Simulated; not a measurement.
`[Br][InH][CH]1C=N1` + `OF` → `[OH][InH][Br]` + `FC1C=N1`  (formal exchange of groups at the In–C bond)

Isolated molecules relaxed with PBE0-D4/def2-TZVP; ΔE leaves out vibrations. CBS: MP2 limit from def2 TZ/QZ plus the TZ coupled-cluster correction, frozen cores. This one scheme is used for every species. DFT in def2-TZVPP. B3LYP here is the variant with VWN-RPA as its local correlation; programs differ in this. HSE06 is defined as in plane-wave codes. def2 core potentials past Kr. For Br, In outer-core shells are correlated without core-valence functions, which leaves a few kJ/mol of doubt a bond. Scalar relativity is left out up to krypton. Each species was taken in one conformer, which may not be the lowest.

| level | ΔE (kJ/mol) | difference from CCSD(T)/CBS |
| --- | --- | --- |
| B97M-V | -411.0 | 5.7 |
| r2SCAN0-D4 | -423.7 | -7.0 |
| HSE06-D4 | -407.1 | 9.6 |
| CAM-B3LYP-D4 | -419.3 | -2.6 |
| ωB97X-V | -413.7 | 3.0 |
| PBE-QIDH | -427.3 | -10.6 |
| revPBE | -388.4 | 28.3 |
| r2SCAN | -411.8 | 4.9 |
| PBE0 | -411.9 | 4.8 |
| B3LYP | -411.4 | 5.3 |
| r2SCANh | -417.1 | -0.4 |
| HSE06 | -411.3 | 5.4 |
| LC-ωPBE | -424.4 | -7.7 |
| CCSD/def2-SVP | -410.4 | 6.3 |
| CCSD(T)/def2-TZVPP | -406.8 | 9.9 |
| HF/def2-QZVPP | -463.3 | -46.6 |
| CCSD(T)/CBS | -416.7 | 0 |

Largest T1 diagnostic among the species: 0.014.

The D4 term adds +7.6 kJ/mol with B3LYP and +4.3 kJ/mol with PBE0; it sums over pairs of atoms, weighted by their polarisabilities, and B3LYP, whose exchange is more repulsive, gets the larger term. From PBE to PBE0 (25 % exact exchange), in def2-TZVPP and without D4, ΔE moves by −18.2 kJ/mol. At CCSD(T), def2-SVP lies +14.7 kJ/mol from the extrapolated value and def2-TZVPP +9.9 kJ/mol.

CCSD(T)/CBS has its own doubt, a few kJ/mol and more with outer-core shells, so smaller differences from it don't rank the levels.

Wall times of runs on species here (3 to 8 atoms): LC-wPBE/def2-TZVPP single point (3 runs), 0.46 to 2.1 s each; CAM-B3LYP-D4/def2-TZVPP single point (4 runs), 0.45 to 4.2 s each; r2SCAN0-D4/def2-TZVPP single point (4 runs), 0.66 to 6 s each; B97M-V/def2-TZVPP single point (4 runs), 0.86 to 9.5 s each; MP2/def2-QZVPP single point (3 runs), 8.5 to 24 s each; PBE0-D4/def2-TZVP vibrational analysis (4 runs), 3.3 s to 2 min each. They ran on 2 to 4 threads of various AMD EPYC, Arm Neoverse and Intel Xeon processors (where recorded). Some hosts were shared, so the times are rough. The program was a development build.
